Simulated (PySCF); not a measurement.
C₆ coefficients of unlike pairs at PBE0

Calculated with PySCF 2.14 from the dipole response of each species, C₆(A,B) = (3/π) ∫ α_A(iu) α_B(iu) du, in atomic units, from isotropic polarisabilities. For ions this is the dispersion term alone; charge-induced terms of lower order in 1/R come first.

```
species                configuration                                                                    basis      relativity  α (bohr³)  C₆ (like pair)
   Rn²⁺  [Xe] 4f14 5d10 6s2 6p4 (3P)                              aug-cc-pwCVTZ-PP with ECP60MDF (8s7p6d4f1g)  core potential      15.31           131.0
     Mg                [Ne] 3s2 (1S)  x2c-TZVPPall with one added diffuse shell each of s, p, d type (6s5p4d)   spin-free X2C      74.46           667.7
    Xe⁺       [Kr] 4d10 5s2 5p5 (2P)                                               aug-cc-pVTZ-DK3 (8s7p5d2f)   spin-free X2C      18.11           154.1
     Rn                    [Rn] (1S)                              aug-cc-pwCVTZ-PP with ECP60MDF (8s7p6d4f1g)  core potential      34.13           420.9
```

Problem. Estimate C₆ for Rn with Mg.

Solution. The integral gives 457.4. The combination rule 2 C_A C_B / (C_A α_B/α_A + C_B α_A/α_B) gives 459.1 and the geometric mean 530.1.

No spin-orbit coupling is included, so Rn²⁺, close to jj coupling, stand for model states.

The other pairs:

```
     pair     C₆
  Rn, Xe⁺  253.3
 Mg, Rn²⁺  226.8
 Rn, Rn²⁺  230.5
  Xe⁺, Mg  260.1
Xe⁺, Rn²⁺  141.2
```
